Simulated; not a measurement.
Charge is removed step by step from the 6p3/2 level of neutral meitnerium, starting from [Hg] 5f14 6p(1/2: 2, 3/2: 4) 6d7 7s2. Calculated with a radial shooting solver on a logarithmic mesh with Libxc functionals: Dirac Kohn-Sham, PBE, spin-unpolarised, spherical densities, point nucleus; open shells fill j = l - 1/2 first.

removed (e)  E - E(0) (eV)  eigenvalue (eV)  E minus straight line (eV)
0                    0.000          -43.249                       0.000
0.125                5.490          -44.589                      -0.619
0.25                11.149          -45.963                      -1.069
0.375               16.981          -47.367                      -1.345
0.5                 22.992          -48.800                      -1.444
0.625               29.183          -50.259                      -1.362
0.75                35.558          -51.744                      -1.096
0.875               42.120          -53.253                      -0.643
1                   48.872          -54.785                       0.000

Removing the whole electron costs 48.872 eV by Delta-SCF, against 43.249 eV from minus the eigenvalue at the starting occupation. Slater's transition state (half an electron removed) gives 48.800 eV. Integrating minus the eigenvalue over the occupation (Janak's theorem) gives 48.872 eV. The mean slope of the eigenvalue, de/dn, is 11.5 eV per electron.

Timing: 9 timed runs behind this took 0.3 to 0.31 s of wall time each (median 0.31 s), on one thread (processor not recorded).
